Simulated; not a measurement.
```yaml
crystal:
  periodic: [false, false, false]
  atoms:
    - {symbol: C, position_ang: [-1.884785, -0.698080, 0.650085]}
    - {symbol: Hf, position_ang: [0.024921, 0.358520, 0.216465]}
    - {symbol: C, position_ang: [1.697818, -1.012856, 0.738011]}
    - {symbol: C, position_ang: [0.113705, 0.732348, -1.975188]}
    - {symbol: O, position_ang: [0.145469, 1.994897, 1.197260]}
    - {symbol: H, position_ang: [-2.233489, -0.582439, 1.682121]}
    - {symbol: H, position_ang: [-1.769009, -1.774865, 0.464920]}
    - {symbol: H, position_ang: [-2.691593, -0.346172, -0.005993]}
    - {symbol: H, position_ang: [1.837682, -1.755052, -0.059916]}
    - {symbol: H, position_ang: [2.658068, -0.504562, 0.879005]}
    - {symbol: H, position_ang: [1.488141, -1.570443, 1.659888]}
    - {symbol: H, position_ang: [1.148573, 0.856463, -2.319370]}
    - {symbol: H, position_ang: [-0.442031, 1.620787, -2.295002]}
    - {symbol: H, position_ang: [-0.304056, -0.125444, -2.520056]}
    - {symbol: H, position_ang: [0.210587, 2.806889, 1.687780]}
basis:
  gaussian: {orbitals: def2-mTZVPP}
hamiltonian: {xc: {name: r2SCANh}, dispersion: d3bj}
output: {forces: true}
```

```sh
$ dft run in.yaml --threads 4 --pin off --events-out ev --progress --plain --max-ram 11315MiB
```

Output, abridged:

```
Warning: the engine holds no damping parameters fitted to this dispersion correction and functional, so the run takes those fitted to r2scanh beside the three-body term, which d3bj leaves out (hamiltonian.dispersion, under Limitations)
Functional definition: r2SCANh
1638 factors; integrals over basis functions are off by at most 1.2e-3 eV
mean field evaluation 1: about -6606.6761 eV, gradient 1.0e2 eV
mean field evaluation 2: about -6565.7332 eV, gradient 1.7e2 eV
mean field evaluation 4: about -6627.8867 eV, gradient 1.1e1 eV
mean field evaluation 8: about -6628.1696 eV, gradient 9.5e-1 eV
mean field evaluation 16: about -6628.1718 eV, gradient 8.5e-5 eV
mean field -6628.17176309 eV, -243.5808195573 hartree, gradient 1.5e-5 eV, S^2 0.000000; 0 other end points of the search recorded, 0 dependent functions left out
reference -6628.17177410 eV, -243.5808199621 hartree; 24, 24 occupied and 143, 143 virtual orbitals, 1638 factors
Total energy: -6628.26172961 eV, -243.5841257661 hartree
Atom 0 at    -1.884785    -0.698080     0.650085 Å, force     0.005032    -0.000993    -0.004236 eV/Å
Atom 1 at     0.024921     0.358520     0.216465 Å, force    -0.016094    -0.184001    -0.107385 eV/Å
Atom 2 at     1.697818    -1.012856     0.738011 Å, force    -0.004500    -0.000675    -0.004146 eV/Å
Atom 3 at     0.113705     0.732348    -1.975188 Å, force    -0.000824    -0.005372     0.001989 eV/Å
Atom 4 at     0.145469     1.994897     1.197260 Å, force     0.016973     0.238572     0.141145 eV/Å
Atom 5 at    -2.233489    -0.582439     1.682121 Å, force    -0.012246    -0.016100    -0.031394 eV/Å
Atom 6 at    -1.769009    -1.774865     0.464920 Å, force    -0.029886     0.016299     0.013658 eV/Å
Atom 7 at    -2.691593    -0.346172    -0.005993 Å, force     0.000105    -0.025747     0.026767 eV/Å
Atom 8 at     1.837682    -1.755052    -0.059916 Å, force     0.020954     0.003423     0.029234 eV/Å
Atom 9 at     2.658068    -0.504562     0.879005 Å, force    -0.011376    -0.034327     0.004008 eV/Å
Atom 10 at     1.488141    -1.570443     1.659888 Å, force     0.028748    -0.001100    -0.021952 eV/Å
Atom 11 at     1.148573     0.856463    -2.319370 Å, force    -0.032387     0.000508    -0.018645 eV/Å
Atom 12 at    -0.442031     1.620787    -2.295002 Å, force     0.022357    -0.025454    -0.016835 eV/Å
Atom 13 at    -0.304056    -0.125444    -2.520056 Å, force     0.012113     0.032862    -0.014188 eV/Å
Atom 14 at     0.210587     2.806889     1.687780 Å, force     0.001030     0.002104     0.001981 eV/Å
Dipole moment:     0.019261     0.245379     0.149000 e Å
```

It took 7 s on 4 threads of an Arm Neoverse V1 on a shared host, with 0.57 GiB of host memory at the peak.
